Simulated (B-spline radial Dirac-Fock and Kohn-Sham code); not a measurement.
**X-ray scattering factor of Cn**

System: the free copernicium atom, [Rn] 5f14 6d9 7s2 7p1 (an excited configuration).

Input file task.json (cfg lists n, l and occupation; rrms is the nuclear radius in fm):

```json
{"items": [{
  "Z": 112,
  "q": 0,
  "cfg": [[1, 0, 2], [2, 0, 2], [2, 1, 6], [3, 0, 2], [3, 1, 6], [3, 2, 10], [4, 0, 2], [4, 1, 6], [4, 2, 10], [4, 3, 14], [5, 0, 2], [5, 1, 6], [5, 2, 10], [5, 3, 14], [6, 0, 2], [6, 1, 6], [6, 2, 9], [7, 0, 2], [7, 1, 1]],
  "A": 285,
  "rrms": 6.0716,
  "do": ["scatter"],
  "s": [0.0, 0.05, 0.06, 0.07, 0.09, 0.11, 0.13, 0.16, 0.2, 0.24, 0.3, 0.37, 0.46, 0.57, 0.7, 0.86, 1.07, 1.32, 1.63, 2.01, 2.47, 3.05, 3.77],
  "pz": [0, 0.1, 0.2, 0.3, 0.4, 0.5, 0.6, 0.8, 1.0, 1.2, 1.4, 1.6, 1.8, 2.0, 2.5, 3.0, 4.0, 5.0, 7.0, 10.0, 15.0, 20.0, 30.0, 40.0, 60.0, 100.0],
  "hv_scatter": [1000, 2000, 8047.8, 10000, 17479.3, 30000, 100000, 500000]
}]}
```

Launch: `python xray_run.py task.json out`

Method: relativistic Hartree-Fock (Dirac-Fock) wave functions, averaged over the configuration. Computed with an atomic code on a B-spline grid. f₀ is the Fourier transform of the spherical electron density, S the Waller-Hartree incoherent function, and s = sin θ/λ. The electron scattering factor follows from the Mott-Bethe formula f_e = 0.023934 Å⁻¹·(Z − f₀)/s².

| s (Å⁻¹) | f₀ | S | f_e (Å) |
| --- | --- | --- | --- |
| 0 | 112.000 | 0.000 | – |
| 0.05 | 110.425 | 1.863 | 15.081 |
| 0.06 | 109.785 | 2.541 | 14.724 |
| 0.07 | 109.064 | 3.264 | 14.340 |
| 0.09 | 107.420 | 4.783 | 13.533 |
| 0.11 | 105.568 | 6.328 | 12.722 |
| 0.13 | 103.571 | 7.845 | 11.937 |
| 0.16 | 100.405 | 10.014 | 10.840 |
| 0.2 | 96.062 | 12.721 | 9.537 |
| 0.24 | 91.768 | 15.314 | 8.407 |
| 0.3 | 85.665 | 19.107 | 7.003 |
| 0.37 | 79.211 | 23.270 | 5.732 |
| 0.46 | 71.940 | 28.080 | 4.531 |
| 0.57 | 64.388 | 33.335 | 3.507 |
| 0.7 | 57.000 | 38.813 | 2.686 |
| 0.86 | 49.733 | 44.658 | 2.015 |
| 1.07 | 42.535 | 51.334 | 1.452 |
| 1.32 | 36.324 | 58.118 | 1.039 |
| 1.63 | 30.566 | 65.215 | 0.734 |
| 2.01 | 24.887 | 71.831 | 0.516 |
| 2.47 | 19.546 | 77.500 | 0.363 |
| 3.05 | 15.324 | 83.169 | 0.249 |
| 3.77 | 12.621 | 88.997 | 0.167 |

f₀ starts at the number of electrons, 112, and has fallen to half at s ≈ 0.72 Å⁻¹. The sum of ⟨r²⟩ over the electrons is 90.90 bohr². It fixes the forward electron scattering factor, f_e(0) = (a₀/3)Σ⟨r²⟩ = 16.033 Å.
